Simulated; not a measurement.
The tungsten ion W2+, configuration [Xe] 4f14 5d3 6d1 (not the ground configuration). Method: scalar-relativistic Kohn-Sham, LDA (Slater exchange, VWN5 correlation), spin-polarised, spherical densities, point nucleus; open shells are filled with parallel spins first (spin-orbit coupling, left out, can overturn this in heavy ions); computed with a radial shooting solver on a logarithmic mesh with Libxc functionals.

Normalised radial functions P(r) = r R(r), r in bohr:

r            6d up
0.0007943   0.0000
0.001284    0.0000
0.002074    0.0000
0.003352    0.0001
0.005418    0.0002
0.008826    0.0007
0.01426     0.0024
0.02305     0.0079
0.03725     0.0227
0.0602      0.0538
0.09729     0.0900
0.1572      0.0695
0.2541     -0.0591
0.4106     -0.1382
0.6636      0.0343
1.072       0.2574
1.747       0.1680
2.823      -0.2533
4.563      -0.5264
7.374      -0.2592
11.92      -0.0230

6d up: eigenvalue -9.036 eV, 3 radial nodes at r = 0.211, 0.623, 2.17 bohr, <r> = 4.90 bohr, 90 % of the charge inside 7.00 bohr.

Timing: the run behind this needed 0.31 s (wall time) on one thread (processor not recorded).
